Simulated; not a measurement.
Results of a calculation; reference values are marked as such.
Ra+, 87 electrons, occupied as [Rn] 7s1. Level of theory: Dirac Kohn-Sham, LB94 model potential, spin-unpolarised, spherical densities, finite nucleus; Fermi nuclear charge, rms radius 5.7211 fm (a radial shooting solver on a logarithmic mesh with Libxc functionals).

Normalised radial functions P(r) = r R(r) (large component), r in bohr:

| r | 5d3/2 | 6p3/2 | 7s1/2 |
|---|---|---|---|
| 0.002794 | 0.0005 | 0.0061 | 0.0394 |
| 0.003817 | 0.0011 | 0.0104 | 0.0442 |
| 0.005257 | 0.0022 | 0.0179 | 0.0469 |
| 0.007239 | 0.0048 | 0.0300 | 0.0451 |
| 0.00989 | 0.0101 | 0.0478 | 0.0363 |
| 0.01362 | 0.0215 | 0.0734 | 0.0173 |
| 0.01876 | 0.0445 | 0.1045 | -0.0121 |
| 0.02583 | 0.0883 | 0.1327 | -0.0462 |
| 0.03529 | 0.1614 | 0.1394 | -0.0694 |
| 0.04859 | 0.2713 | 0.0982 | -0.0601 |
| 0.06692 | 0.3917 | -0.0078 | -0.0030 |
| 0.09142 | 0.4417 | -0.1393 | 0.0734 |
| 0.1259 | 0.2999 | -0.1923 | 0.0959 |
| 0.1734 | -0.0943 | -0.0512 | 0.0016 |
| 0.2388 | -0.5359 | 0.2022 | -0.1260 |
| 0.3262 | -0.5871 | 0.2556 | -0.0959 |
| 0.4492 | -0.0207 | -0.0555 | 0.1071 |
| 0.6186 | 0.7905 | -0.3965 | 0.1963 |
| 0.8451 | 1.1710 | -0.2747 | -0.0162 |
| 1.164 | 0.9339 | 0.2849 | -0.2900 |
| 1.603 | 0.4482 | 0.7436 | -0.2279 |
| 2.207 | 0.1286 | 0.7507 | 0.1726 |
| 3.015 | 0.0212 | 0.4527 | 0.5329 |
| 4.153 | 0.0015 | 0.1583 | 0.5611 |
| 5.719 | 0.0000 | 0.0296 | 0.3249 |
| 7.813 | 0.0000 | 0.0026 | 0.1044 |
| 10.76 | 0.0000 | 0.0001 | 0.0148 |

5d3/2: eigenvalue -84.676 eV, 2 radial nodes at r = 0.163, 0.453 bohr, <r> = 0.974 bohr, 90 % of the charge inside 1.43 bohr. 6p3/2: eigenvalue -25.523 eV, 4 radial nodes at r = 0.0657, 0.185, 0.431, 1.00 bohr, <r> = 2.13 bohr, 90 % of the charge inside 3.08 bohr. 7s1/2: eigenvalue -11.440 eV, 6 radial nodes at r = 0.0166, 0.0678, 0.174, 0.385, 0.831, 1.95 bohr, <r> = 4.00 bohr, 90 % of the charge inside 5.72 bohr.

Time and hardware: the calculation behind this took 0.23 s (wall time) on one thread (processor not recorded).
